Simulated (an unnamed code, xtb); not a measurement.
One start, two levels: TaF5 (intended: SMILES [F][Ta]([F])([F])([F])[F]), every atom displaced at random, sigma 0.10 A.

```xyz
6

Ta    -0.0175    -0.0361     0.0671
F      0.9816     1.4366    -0.2358
F     -1.1037    -1.1625     0.2500
F     -1.4029     0.8775     0.7292
F      0.0987    -0.2618    -1.6680
F      1.4438    -0.8537     0.8576
```
Charge 0, spin multiplicity 1.

With GFN2-xTB as run in xtb the first stationary point (minimum) lies 109.4 kJ/mol below the start; the intended bonds are there; point group D3h.

### Question
What does PBE0/def2-TZVP with def2 ECPs, restricted as run in the unnamed code give from the same start?

### Answer
The same connectivity: the first stationary point (minimum) lies 313.9 kJ/mol below the start; the intended bonds are there; point group D3h.
Bond lengths (Å): Ta1–F2 1.876, Ta1–F3 1.876, Ta1–F4 1.846, Ta1–F5 1.846, Ta1–F6 1.846; angles (°): F2–Ta1–F3 180.0, F2–Ta1–F4 90.0, F2–Ta1–F5 90.0, F2–Ta1–F6 90.0, F3–Ta1–F4 90.0, F3–Ta1–F5 90.0, F3–Ta1–F6 90.0, F4–Ta1–F5 120.0, F4–Ta1–F6 120.0, F5–Ta1–F6 120.0. Spin–orbit coupling is left out, which matters for heavy atoms. Bonds are judged by distance (1.2 times the sum of covalent radii, 1.32 for bridging hydrogen, 1.5 where pieces are held stiffly; atoms across a flat four-ring of two O, N, S or halogen bridges, and doubly bridged s-block atoms, are not joined).
